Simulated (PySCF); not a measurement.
# XPS shifts beside NMR shieldings

Species: C7H11FO.
Structure used (PBE0-D3(BJ)/def2-SVP), in Å, numbered top down from 1:
```
atom  x, y, z in Å
O1     2.613   -0.174   -0.982
C2     1.693   -1.016   -0.341
C3     0.535   -0.249    0.274
C4    -0.666   -1.081    0.750
C5    -1.718    0.019    1.013
C6    -1.637    0.191   -0.520
C7    -1.425   -1.337   -0.574
C8    -0.211    0.693   -0.700
F9    -0.082    2.012   -0.318
H10    2.883    0.506   -0.357
H11    1.326   -1.712   -1.111
H12    2.174   -1.639    0.440
H13    0.922    0.374    1.100
H14   -0.467   -1.883    1.475
H15   -1.432    0.876    1.642
H16   -2.686   -0.390    1.338
H17   -2.416    0.700   -1.103
H18   -2.363   -1.890   -0.423
H19   -0.879   -1.764   -1.431
H20    0.157    0.614   -1.736
```

Binding energies: PySCF, delta-SCF UKS SCAN, pcX-2 on the ionised atom, pcseg-1 elsewhere, spin-free X2C. Shieldings: GIAO CAM-B3LYP/pcSseg-1, non-relativistic, same geometry.

| atom | C 1s (eV) |
| --- | --- |
| C2 | 292.12 |
| C3 | 290.61 |
| C4 | 290.76 |
| C5 | 290.56 |
| C6 | 290.70 |
| C7 | 290.68 |
| C8 | 292.53 |

Problem. What are the absolute isotropic shieldings of these atoms?

Solution. 
```
atom                    environment  C 1s (eV)  isotropic shielding (ppm)
  C5      four-membered-ring carbon     290.56                      143.0
  C3                  sp3 CH carbon     290.61                      125.5
  C7      four-membered-ring carbon     290.68                      145.6
  C6  sp3 carbon at a ring junction     290.70                      136.1
  C4  sp3 carbon at a ring junction     290.76                      142.1
  C2         carbinol carbon (C–OH)     292.12                      116.1
  C8                 sp3 C–F carbon     292.53                       84.8
```

Problem. Among the listed atoms, is the one with the highest binding energy also the least shielded?

Solution. Yes: C8 has both (292.53 eV, 84.8 ppm).

Over these 7 sites the two quantities correlate at r = -0.90. By binding energy: C5 ≈ C3 < C7 ≈ C6 < C4 < C2 < C8. By shielding: C8 < C2 < C3 < C6 < C4 < C5 < C7.

Geometry: PBE0-D3(BJ)/def2-SVP, one conformer, isolated molecule.

Time and hardware: of two timed runs behind this (inputs of 20 atoms), the shorter took 72 s of wall time and the longer 5.6 min, on one thread (processor not recorded). Of these: CAM-B3LYP/pcSseg-1 NMR shielding, 72 s.
